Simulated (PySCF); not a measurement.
The PySCF input:
```python
from pyscf import gto, scf, dft, tdscf

mol = gto.M(
    atom='''
C    -0.00063425   -0.00460240    0.76069610
C     0.00063425    0.00460240   -0.76069610
H     0.00531742    1.01117798    1.14976058
H    -0.88580270   -0.51053241    1.13981086
H     0.87762477   -0.52140267    1.14121540
H    -0.00531742   -1.01117798   -1.14976058
H    -0.87762477    0.52140267   -1.14121540
H     0.88580270    0.51053241   -1.13981086
''',
    basis='cc-pvdz',
    verbose=4,
)

mf = dft.RKS(mol)
mf.xc = 'm062x'
mf.kernel()
td = mf.TDA()
td.nstates = 5
td.kernel()
td.analyze()
```

Problem. What does this run give for the number of basis functions, lowest excitation energy found, HOMO-LUMO gap, HOMO energy, nuclear repulsion energy?

Solution. 
```
Quantity                             Value
------------------------------  ----------
number of basis functions               58
lowest excitation energy found    10.40 eV
HOMO-LUMO gap                     13.88 eV
HOMO energy                      -10.87 eV
nuclear repulsion energy        42.4440 Eh
```

Problem. Roughly what does it cost on one core?

Solution. about 50 core-seconds (a rough figure).
